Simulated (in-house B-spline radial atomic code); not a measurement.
**Ionising Fr XLVIII (Fr47+) with different functionals**

Computed with a radial B-spline atomic code at the basis-set limit: scalar-relativistic (spin-free X2C) Hamiltonian, Fermi nucleus of rms radius 5.6951 fm, spin-polarised at highest spin, spherical fractional occupations for the functionals. The ionisation energy is the difference of two self-consistent energies, [Kr] 4d4 → [Kr] 4d3, without Breit or QED terms; ε is the level of the shell that loses the electron (its least bound occupied spin orbital). There is no spin-orbit coupling in this Hamiltonian.

Hybrids are left out here: with spherical fractional occupations of an open shell their exact exchange keeps a self-interaction that integer-occupation calculations don't have.

```csv
method,rung,ΔSCF (eV),-ε(4d) (eV)
LDA PW92,LDA,2546.2,2512.2
LDA exchange-only,LDA,2543.6,2509.6
PW91,GGA,2546.9,2513.0
AM05,GGA,2546.3,2512.3
```

How do they compare with the NIST value?

NIST lists 2564 eV ± 4 (tabulated theory, ground level to ground level). Errors run from -20.4 to -17.1 eV. The correlated functionals all miss on the same side by more than they spread, so the cause is common to them (spin-orbit coupling, Breit-QED terms, multiplet and fine-structure energies, or a listed next ion that isn't the cheapest removal here) and closeness doesn't rank the functionals.

Cost: 4 timed runs behind this took 0.16 to 0.19 s of wall time each, on one thread (processor not recorded).
